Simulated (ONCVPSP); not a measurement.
# francium (Fr): ONCV pseudisation with LDA (Perdew-Zunger), scalar-relativistic reference atom.

Input for ONCVPSP 4.0.1:

```
# ATOM AND REFERENCE CONFIGURATION
# atsym  z   nc   nv     iexc    psfile
  Fr 87.00   13    3        3      upf
#
#   n    l    f
    1    0    2.00
    2    0    2.00
    2    1    6.00
    3    0    2.00
    3    1    6.00
    3    2   10.00
    4    0    2.00
    4    1    6.00
    4    2   10.00
    4    3   14.00
    5    0    2.00
    5    1    6.00
    5    2   10.00
    6    0    2.00
    6    1    6.00
    7    0    1.00
#
# PSEUDOPOTENTIAL AND OPTIMIZATION
# lmax
    3
#
#   l,   rc,      ep,       ncon, nbas, qcut
    0    3.25    0.00    3    6    3.50
    1    2.65    0.00    4    7    4.80
    2    3.10    0.27    3    7    3.10
    3    3.55    0.40    4    8    2.90
#
# LOCAL POTENTIAL
# lloc, lpopt,  rc(5),   dvloc0
    4    5    2.35    3.00
#
# VANDERBILT-KLEINMAN-BYLANDER PROJECTORs
# l, nproj, debl
    0    2    2.70
    1    2    2.30
    2    2    2.10
    3    2    1.50
#
# MODEL CORE CHARGE
# icmod, fcfact, rcfact
    4    0.55    0.00
#
# LOG DERIVATIVE ANALYSIS
# epsh1, epsh2, depsh
   -3.00    5.00    0.02
#
# OUTPUT GRID
# rlmax, drl
    6.00    0.01
#
# TEST CONFIGURATIONS
# ncnf
    4
# nvcnf
#   n    l    f
    3
    6    0    2.00
    6    1    6.00
    7    0    0.00
#
    3
    6    0    2.00
    6    1    6.00
    7    0    0.50
#
    4
    6    0    2.00
    6    1    6.00
    7    0    0.00
    7    1    1.00
#
    3
    6    0    1.00
    6    1    6.00
    7    0    1.00
#
```

Command:

```bash
oncvpsp.x < Fr.dat > Fr.out
```

Output (shortened: citation, most of the input echo, consistency checks and plot data are left out):

```
[... start of the log left out ...]
         0.00001     0.00027        4.20

Calculating optimized projector #   2

 for l=   2

    Fraction of norm inside rc  0.169935
    Optimizing pswf for qcut=   3.09 a_B^-1,  ecut=   4.79 Ha
    Residual kinetic energy error=  6.40D-04 Ha

    Energy error per electron        Cutoff
         Ha          eV             Ha
         0.01000     0.27211        3.75
         0.00100     0.02721        4.38
         0.00010     0.00272       12.26
         0.00001     0.00027       27.07

   Wellstate for l =  3  n =  6
     eigenvalue =   0.4000
     asymptotic potential =   0.9000
     half-point radius =  7.9599

   Wellstate for l =  3  n =  8
     eigenvalue =   1.9000
     asymptotic potential =   2.4000
     half-point radius =  6.0511

Calculating optimized projector #   1

 for l=   3

    Fraction of norm inside rc  0.472866
    Optimizing pswf for qcut=   2.90 a_B^-1,  ecut=   4.21 Ha
    Residual kinetic energy error=  4.14D-02 Ha
 ERROR pspot:  first pseudo wave function has node,          program will stop
 ERROR pspot: try changing psp parameters for this l
```

The run stopped because the optimised pseudo-wave of the first projector has a node, so the radial equation cannot be inverted for a potential.

The run took about 2 s on one core of a shared server CPU.
